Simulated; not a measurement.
Cd4+, 44 electrons, occupied as [Kr] 4d8 (the NIST ground configuration).

Calculated with a radial shooting solver on a logarithmic mesh with Libxc functionals: Dirac Kohn-Sham, LDA (Slater exchange, Perdew-Wang correlation), spin-unpolarised, spherical densities, finite nucleus; open shells are shared between the two j in proportion to 2j + 1; Fermi nuclear charge, rms radius 4.6087 fm.

Energy parts (eV):
| part | energy |
|---|---|
| total | -152015.487 |
| kinetic | 159363.802 |
| electron-nucleus | -366575.044 |
| Hartree | 59217.245 |
| exchange-correlation | -4021.490 |

Orbitals (lengths in bohr, moments of r in powers of bohr):
orbital  occ.  eigenvalue (eV)      <r^4>      <r>   <1/r>
1s1/2       2        -26531.25  4.078e-06  0.03043   50.59
2s1/2       2        -3986.119  0.0007184   0.1314   11.68
2p1/2       2        -3716.985  0.0004655   0.1113   11.67
2p3/2       4        -3524.812  0.0005400   0.1164   10.93
3s1/2       2        -787.2595    0.03322   0.3586   4.099
3p1/2       2        -679.2478    0.03260   0.3498   4.009
3p3/2       4        -644.9082    0.03668   0.3608   3.829
3d3/2       4        -453.0029    0.03245   0.3327   3.671
3d5/2       6        -446.0141    0.03369   0.3363   3.625
4s1/2       2        -159.3401      1.096   0.8707   1.600
4p1/2       2        -124.2167      1.463   0.9235   1.487
4p3/2       4        -118.1189      1.654   0.9522   1.429
4d3/2     3.2         -63.2175      4.086    1.146   1.158
4d5/2     4.8         -62.3787      4.254    1.158   1.144
5s1/2       0         -44.4476      35.23    2.110  0.6208
5p1/2       0         -35.6374      56.42    2.364  0.5514
5p3/2       0         -34.6899      61.85    2.420  0.5372

The highest occupied level is 4d5/2 at -62.379 eV. Summed over all electrons, <r^2> = 22.94 bohr^2, which gives a Langevin (diamagnetic) susceptibility term of -18.2 x 10^-6 cm^3/mol. For comparison, the ionisation energy in NIST's Atomic Spectra Database is 68 eV (theoretical). In exact Kohn-Sham theory the highest level is minus the ionisation energy, but local and semilocal functionals leave it too shallow, through self-interaction and a potential that decays too fast; potentials with the right tail come closer.

Beside tabulated values, note that spin-unpolarised runs miss the spin-polarisation part of the exchange energy of open shells.

Cost: the run behind this needed 0.15 s of wall time on one thread (processor not recorded).
